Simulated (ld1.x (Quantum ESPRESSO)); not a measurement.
## An odd input for ld1.x (Quantum ESPRESSO) 7.5 (neptunium)

Command:

```bash
ld1.x < Np.in > Np.out
```

Input:

```
&input
   title='Np', zed=93., rel=1, dft='REVPBE', iswitch=3,
   config='[Rn] 5f5 6d0 7s2 7p0',
   nld=4, rlderiv=3.10, eminld=-5.0, emaxld=5.0, deld=0.02
 /
 &inputp
   pseudotype=3, tm=.true., lloc=-1, rcloc=2.45,
   nlcc=.true., rcore=0.70,
   which_augfun='PSQ', rmatch_augfun=1.10,
   file_pseudopw='Np.UPF', file_wfcaegen='ae.wfc', file_wfcncgen='nc.wfc', file_beta='beta', file_chi='chi', file_wfcusgen='us.wfc'
 /
8
6S  1  0   2.00   0.00  2.10  2.35  0.0
7S  2  0   2.00   0.00  2.10  2.35  0.0
6P  2  1   6.00   0.00  2.35  2.85  0.0
7P  3  1   0.00   0.00  2.85  2.35  0.0
6D  3  2   0.00   0.00  2.10  2.85  0.0
6D  3  2   0.00   0.45  2.10  2.85  0.0
5F  4  3   5.00   0.00  1.00  1.15  0.0
5F  4  3   0.00   0.80  1.00  1.15  0.0
 &test
   configts(1)='5f5 6s2 6p6 6d0 7s2 7p0'
 /
```

This is an input that runs to its end, with one change: rcut and rcutus of 7P swapped. The unchanged file is no sound one. The ghost test of this file was not conclusive. Its overlap operator is not positive definite.

Q: How does the run end?

A: The program refuses the input: "read_psconfig: rcut or rcutus is wrong".

```
Program LD1 v.7.5

 %%%%%%%%%%%%%%%%%%%%%%%%%%%%%%%%%%%%%%%%%%%%%%%%%%%%%%%%%%%%%%%%%%%%%%%%%%%%%%
     Error in routine read_psconfig (1):
     rcut or rcutus is wrong
 %%%%%%%%%%%%%%%%%%%%%%%%%%%%%%%%%%%%%%%%%%%%%%%%%%%%%%%%%%%%%%%%%%%%%%%%%%%%%%

     stopping ...
```
